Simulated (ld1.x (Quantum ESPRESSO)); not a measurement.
## Scattering properties, PAW potential for niobium

- Element: niobium
- Generator: ld1.x (Quantum ESPRESSO) 7.5
- Type: PAW
- Functional: revPBE
- Relativity: scalar-relativistic
- Frozen core: [Kr]
- Valence charge: 5
- Reference configuration: 4d3 5s0 5p0 (charge +2)
- Partial waves: 5s (bound, empty): rcut 1.85, rcutus 2.45 bohr; 5s channel at 0.15 Ry: rcut 1.85, rcutus 2.45 bohr; 5p (bound, empty): rcut 2.65, rcutus 3.60 bohr; 5p channel at 1.7 Ry: rcut 2.65, rcutus 3.60 bohr; 4d (bound): rcut 2.45, rcutus 2.70 bohr; 4d channel at 0.7 Ry: rcut 2.45, rcutus 2.70 bohr
- Local potential: all-electron potential smoothed inside 3.40 bohr (lloc = -2)
- Core correction: Bessel-smoothed model core inside 1.75 bohr
- Augmentation charge: PSQ, inside the norm-conserving radii

The phase is arctan(r·u′/u) with u = r·R(r), unwrapped; energies in Ry, scanned from -3 to 5 Ry. A pole is an energy at which the radial function vanishes at the test radius. The pseudo phase is shifted by a multiple of π to meet the all-electron one at the reference energy, and phase errors are pseudo minus all-electron; the curves can meet again beyond the range given. Levels narrower than the energy grid can be missing from the lists of poles. Where the grid stepped over a known ghost or core level, its pole and its step of π were put in at the level’s energy.

Problem. For each channel, where are the poles, and over which energies does the pseudopotential scatter like the atom?

Solution.

```tsv
channel	radius (bohr)	reference energy (Ry)	poles, all-electron	poles, pseudo	unbroken range about the reference energy with phases within 0.05 rad	phase error 1 Ry above the reference energy (rad)
s	3.88	-1.23	-0.75, 2.99	-1.27, -0.74, 3.27	-1.3 to 0.9	+0.000
p	3.88	-0.89	-0.09, 3.81	-0.09, 3.49	below 3.9	-0.002
d	3.88	-1.40	-1.33, 1.22	-1.33, 1.23	below 2.8	+0.001
```

Note: ghost state, extra bound levels that the all-electron valence spectrum of the same l lacks: s at -17.3 eV. A true bound ghost makes a file unfit for plane-wave use.

Phases in the d channel:

```tsv
E (Ry)	all-electron	pseudo
-3.00	1.393	1.393
-2.76	1.381	1.381
-2.52	1.366	1.366
-2.28	1.347	1.347
-2.04	1.318	1.318
-1.80	1.266	1.266
-1.56	1.069	1.069
-1.32	-1.599	-1.599
-1.08	-1.800	-1.799
-0.84	-1.901	-1.900
-0.60	-2.038	-2.038
-0.36	-2.329	-2.328
-0.12	-3.143	-3.140
0.12	-4.066	-4.065
0.36	-4.407	-4.406
0.60	-4.551	-4.551
0.84	-4.631	-4.631
1.08	-4.686	-4.686
1.32	-4.729	-4.728
1.56	-4.767	-4.766
1.80	-4.806	-4.805
2.04	-4.851	-4.849
2.28	-4.912	-4.908
2.52	-5.011	-5.001
2.76	-5.228	-5.194
3.00	-5.940	-5.784
3.24	-7.108	-6.975
3.48	-7.493	-7.443
3.72	-7.633	-7.605
3.96	-7.705	-7.686
4.20	-7.750	-7.734
4.44	-7.782	-7.768
4.68	-7.807	-7.793
4.92	-7.827	-7.813
```

Cost: the run behind this took 2.3 s of wall time on one thread (processor not recorded).
